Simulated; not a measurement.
A geometry optimisation was started from the structure below. H8Si4, drawn as [SiH2]=[SiH][SiH2][SiH3].

```xyz
12

Si    -1.1862    -0.4421     0.3700
Si     0.5894     0.5363    -0.5628
Si     2.4349    -0.1404     0.4947
Si    -3.0421    -0.0528    -0.3450
H     -1.0081    -1.3661     1.4998
H      0.6678     0.1588    -1.9816
H      0.4618     1.9964    -0.4463
H      3.6107     0.4996    -0.1135
H      2.5525    -1.6015     0.3799
H      2.3467     0.2344     1.9138
H     -3.2122     0.8723    -1.4751
H     -4.2152    -0.6949     0.2661
```
Charge 0, spin multiplicity 1.

Question: What does the optimisation end at, by PBE-D3(BJ)/def2-TZVP, restricted as run?

Answer: After 9 energy evaluations the energy has fallen by 8.72 kcal/mol and the intended bonds are there. The end point (Cs): saddle of order 1 or more (147i, 35i cm⁻¹; values under 40i may be noise). The lowest imaginary mode moves mainly H5, H11. The symmetry of the start probably held the run here.
Pushed off the saddle, the structure relaxes by a further 1.08 kcal/mol and now the bonds are those of the previous point (now against before: another conformation, Si–Si–Si–Si torsions 138° against 180°). The end point (C1): minimum.

Final geometry:
```xyz
12

Si    -1.1964    -0.8022     0.0760
Si     0.6753     0.2318    -0.8323
Si     2.4664     0.0899     0.6792
Si    -3.1319     0.1470    -0.1356
H     -1.1715    -2.2923     0.2026
H      1.0733    -0.3849    -2.1403
H      0.3102     1.6658    -1.0644
H      3.7044     0.7159     0.1163
H      2.7526    -1.3476     0.9827
H      2.1057     0.7852     1.9534
H     -3.2017     1.6319    -0.2587
H     -4.3851    -0.4521     0.4116
```

Another start of this set ends 32.5 kcal/mol lower at this level ([SiH2]1[SiH2][SiH2][SiH2]1; D2d). Bonds are judged by distance (1.2 times the sum of covalent radii, 1.32 for bridging hydrogen, 1.5 where pieces are held stiffly; atoms across a flat four-ring of two O, N, S or halogen bridges, and doubly bridged s-block atoms, are not joined).
